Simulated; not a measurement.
Results of a calculation; reference values are marked as such.
All-electron atom: Ho2+ in [Kr] 4d10 4f11 5s1.5 5p6 6s0.5 (fractional occupations, a model configuration). Level of theory: scalar-relativistic Kohn-Sham, PBE, spin-polarised, spherical densities, finite nucleus; open shells are filled with parallel spins first (spin-orbit coupling, left out, can overturn this in heavy ions); Fermi nuclear charge, rms radius 5.2022 fm (a radial shooting solver on a logarithmic mesh with Libxc functionals).

Normalised radial functions P(r) = r R(r), r in bohr:

r,4f up,6s down
0.0008711,0.0000,0.0159
0.001181,0.0000,0.0203
0.0016,0.0000,0.0256
0.002151,0.0000,0.0318
0.002915,0.0000,0.0391
0.003951,0.0000,0.0469
0.005355,0.0000,0.0544
0.007257,0.0000,0.0601
0.009835,0.0000,0.0613
0.01322,0.0001,0.0549
0.01792,0.0003,0.0366
0.02429,0.0010,0.0041
0.03292,0.0030,-0.0398
0.04461,0.0084,-0.0819
0.06046,0.0223,-0.0967
0.08194,0.0553,-0.0564
0.1102,0.1235,0.0362
0.1493,0.2553,0.1280
0.2023,0.4666,0.1155
0.2742,0.7380,-0.0375
0.3717,0.9909,-0.1926
0.5037,1.1121,-0.1391
0.6772,1.0466,0.1167
0.9178,0.8391,0.3255
1.244,0.5834,0.2298
1.686,0.3518,-0.1476
2.285,0.1808,-0.5318
3.096,0.0762,-0.6503
4.163,0.0249,-0.4656
5.642,0.0052,-0.1934
7.646,0.0006,-0.0435
10.36,0.0000,-0.0045

4f up: eigenvalue -21.564 eV, 0 radial nodes, <r> = 0.821 bohr, 90 % of the charge inside 1.43 bohr. 6s down (empty): eigenvalue -15.283 eV, 5 radial nodes at r = 0.0251, 0.0993, 0.258, 0.600, 1.52 bohr, <r> = 3.26 bohr, 90 % of the charge inside 4.66 bohr.

The calculation behind this needed 0.3 s on one thread of Arm Neoverse V2. The host was shared, so the time is rough.
